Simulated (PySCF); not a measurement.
Geometry:
| atom | x (Å) | y (Å) | z (Å) |
| --- | --- | --- | --- |
| Hf1 | -0.473 | 0.171 | 0.149 |
| O2 | -2.067 | -0.011 | 1.205 |
| C3 | -3.183 | -0.300 | 1.969 |
| O4 | -0.464 | -1.097 | -1.297 |
| C5 | -0.368 | -1.966 | -2.368 |
| O6 | 1.108 | -0.004 | 1.228 |
| C7 | 2.276 | -0.171 | 1.950 |
| S8 | -0.515 | 2.487 | -0.747 |
| Si9 | 1.438 | 2.371 | -1.595 |
| H10 | -2.933 | -0.333 | 3.044 |
| H11 | -3.961 | 0.469 | 1.826 |
| H12 | -3.617 | -1.277 | 1.688 |
| H13 | -0.256 | -3.010 | -2.025 |
| H14 | -1.271 | -1.914 | -3.002 |
| H15 | 0.504 | -1.722 | -3.000 |
| H16 | 2.145 | -0.921 | 2.750 |
| H17 | 2.581 | 0.779 | 2.424 |
| H18 | 3.101 | -0.507 | 1.299 |
| H19 | 1.441 | 2.917 | -2.984 |
| H20 | 1.887 | 0.939 | -1.666 |
| H21 | 2.440 | 3.116 | -0.776 |

[PySCF: NMR shieldings at PBE0/pcSseg-1 (def2-TZVP on Hf)/GIAO; PBE0-D3(BJ)/def2-SVP structure; scalar relativity only through the core potential; no solvent; a single conformation; one averaged value for each set of equivalent atoms]

Referencing at the same level of theory: 13C (σ = 184.41 ppm), 1H (σ = 31.27 ppm), 29Si (σ = 351.99 ppm) vs TMS; 17O (σ = 334.56 ppm) against H2O; 33S (σ = 495.66 ppm) against CS2.

```csv
atoms,nucleus,count,δ (ppm)
Si9,29Si,1,-61.7
S8,33S,1,?
H10/H11/H12/H13/H14/H15/H16/H17/H18,1H,9,3.99
H19/H20/H21,1H,3,?
O2/O4/O6,17O,3,173.6
C3/C5/C7,13C,3,60.6
```

Q: Complete the table.

A: 
- H19/H20/H21: 4.79 ppm, hydrogen on a silicon bonded to S
- S8: -190 ppm, sulfur bonded to Hf, Si

Hf is described by an effective core potential, so it has no shielding of its own here; spin–orbit effects on the atoms bonded to it, which can be large, are absent, and the values of these neighbours are rough. Shifts are as computed, not scaled to solution data. Of 1211 compounds with measured shifts, 218 miss one by over three times the rms of a fit or turn the order of signals round; such compounds aren't used in these exercises. Experimental scales use liquid or dissolved standards, which lie at an offset from isolated H2O (liquid H2O: subtract about 36 ppm).

Run time: the PBE0/pcSseg-1 Hf:def2-TZVP NMR shielding run behind this (21 atoms in its input) needed 78 s on one thread of Arm Neoverse V2, with a peak memory of 1.4 GiB. The host was shared with other jobs, which can slow a run.
